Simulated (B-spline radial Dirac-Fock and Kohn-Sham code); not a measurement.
Elastic and transport cross sections of meitnerium for electrons

Method: relativistic (Dirac) partial waves in the static field of the Dirac-Fock atom with Furness-McCarthy exchange, without polarisation or absorption potentials. Computed with a radial atomic solver. Below a few hundred eV the neglected polarisation potential matters, most of all at small angles. σ_tr1 and σ_tr2 weight the cross section with 1 − P₁ and 1 − P₂ of cos θ; "backward" is the share scattered beyond 90°.

| energy (eV) | σ (a₀²) | σ_tr1 (a₀²) | σ_tr2 (a₀²) | σ/σ_tr1 | backward (%) |
| --- | --- | --- | --- | --- | --- |
| 200 | 16.6 | 7.57 | 6.10 | 2.19 | 24 |
| 205 | 16.3 | 7.24 | 5.89 | 2.25 | 24 |
| 208 | 16.1 | 7.05 | 5.77 | 2.29 | 23 |
| 227 | 15.4 | 6.07 | 5.20 | 2.53 | 21 |
| 243 | 15.0 | 5.46 | 4.91 | 2.74 | 18 |
| 259 | 14.7 | 5.01 | 4.74 | 2.94 | 16 |
| 267 | 14.6 | 4.83 | 4.70 | 3.03 | 15 |
| 300 | 14.4 | 4.31 | 4.67 | 3.34 | 12 |
| 302 | 14.4 | 4.29 | 4.67 | 3.36 | 12 |
| 342 | ? | ? | ? | ? | ? |
| 390 | 14.1 | 3.80 | 4.96 | 3.71 | 8.9 |

Problem. Fill in the row for 342 eV.

Solution. σ = 14.2 a₀², σ_tr1 = 3.97 a₀², σ_tr2 = 4.80 a₀², σ/σ_tr1 = 3.58, backward 9.9 %. The ratio σ/σ_tr1 is roughly the number of elastic collisions that randomise the direction.
